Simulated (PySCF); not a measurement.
## Computed vibrations of [Ce(NC)3]+

[Ce(NC)3]+ (singlet). PySCF 2.14.0, RKS PBE0, Ce lcecp-2-SVP with ECP46, N def2-SVP, C def2-SVP; non-relativistic Hamiltonian with scalar-relativistic core potentials where named; density fitting; no spin-orbit coupling. Central differences of gradients.

```xyz
7

Ce    0.0000    0.0000    0.0000
N     2.1418    0.0000    0.0000
C     3.3456    0.0000    0.0000
N    -1.0709    1.8549    0.0000
C    -1.6728    2.8973    0.0000
N    -1.0709   -1.8549    0.0000
C    -1.6727   -2.8974    0.0000
```

Run from Python with OMP_NUM_THREADS=2. Where DIIS fails, smearing, a level shift and second-order steps follow.
It took 48 s on 2 threads of Arm Neoverse V1, with other jobs on the host.

Task: What are the harmonic wavenumbers and infrared intensities?

Result: Modes are labelled in D3h; negative numbers are unstable modes, those under 60 cm⁻¹ near the noise; a finer grid moves soft modes by up to 10 cm⁻¹.
```csv
cm⁻¹,km/mol,symmetry
-82,–,a2''
66,2.5,e'
66,2.5,e'
132,5.6,a2''
149,0.0,e''
149,0.0,e''
151,0.0,a2'
229,1.7,e'
229,1.7,e'
482,0.0,a1'
505,236.4,e'
505,236.4,e'
2015,1628.2,e'
2015,1628.2,e'
2069,0.0,a1'
```

Task: Is this a minimum?

Result: No: 1 unstable; the lowest moves the atoms so:
```
Ce   0.00  0.00 -0.22
N    0.00  0.00  0.40
C    0.00  0.00  0.40
N    0.00  0.00  0.40
C    0.00  0.00  0.40
N    0.00  0.00  0.40
C    0.00  0.00  0.40
```
